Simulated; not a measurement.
Species: HCl2Sn, SMILES `[Cl][SnH][Cl]` (charge 0, multiplicity 2).

**Question.** Give a relaxed geometry from the program with B3LYP-D3(BJ)/def2-TZVP.

**Answer.** Several could match; the one computed here: the end point of this relaxation (other conformers can exist; outside a Z-matrix the atoms follow the SMILES, hydrogens last).
Z-matrix (Å, degrees):
```
Sn
H 1 1.7500
Cl 1 2.3635 2 106.06
Cl 1 2.3635 2 106.06 3 112.38
```
